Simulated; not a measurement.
The numbers below are computed, except where a source is named.
Problem. All-electron atom: Cm1.25+ in [Xe] 4f14 5d(up 5, down 4.75) 5f7 6s2 6p6 7s2 (fractional occupations, a model configuration). Code: a radial shooting solver on a logarithmic mesh with Libxc functionals. Model: scalar-relativistic Kohn-Sham, PBE, spin-polarised, spherical densities, point nucleus; open shells are filled with parallel spins first (spin-orbit coupling, left out, can overturn this in heavy ions). Some entries of the table are withheld. Estimate them.

orbital,occ.,eigenvalue (eV),r(max) (bohr),<r> (bohr)
1s down,1,-128998.0,0.007486,0.01277
1s up,1,-128998.0,0.007486,0.01277
2s up,1,-24532.22,0.04511,0.05363
2s down,1,-24532.14,0.04511,0.05363
2p up,3,-20036.64,0.03909,0.05065
2p down,3,-20036.57,0.03909,0.05065
3s up,1,-6290.451,0.1281,0.1385
3s down,1,-6289.573,0.1281,0.1385
3p up,3,-5056.387,0.1321,0.1439
3p down,3,-5055.459,0.1321,0.1439
3d up,5,-4062.169,0.1082,0.1312
3d down,5,-4061.420,0.1082,0.1312
4s up,1,-1654.409,0.2846,0.2986
4s down,1,-1653.809,0.2846,0.2986
4p up,3,-1252.351,0.3065,0.3237
4p down,3,-1251.854,0.3065,0.3237
4d up,5,-874.2663,0.3091,0.3351
4d down,5,-873.7093,0.3092,0.3350
4f up,7,-482.4792,0.2662,0.3275
4f down,7,-481.6067,0.2664,0.3274
5s up,1,-387.2691,0.5852,0.6134
5s down,1,-384.3498,0.5841,0.6116
5p up,3,-260.7345,0.6529,0.6930
5p down,3,-256.9615,0.6512,0.6906
5d up,5,-134.4756,0.7320,0.8045
5d down,4.75,-129.9990,0.7292,0.8020
6s up,1,-68.7304,1.226,1.331
6s down,1,-64.7139,1.232,1.347
6p up,3,-37.7369,(1),1.643
6p down,3,-34.8710,(2),1.682
5f up,7,-19.7296,0.9137,1.182
5f down,0,-15.4065,0.9130,1.229
7s up,1,-12.5949,2.977,3.337
7s down,1,-12.0723,3.062,3.430

Solution. 
(1) 6p up r(max) (bohr): 1.467
(2) 6p down r(max) (bohr): 1.487

Run time: the calculation behind this needed 0.37 s on one thread (processor not recorded).
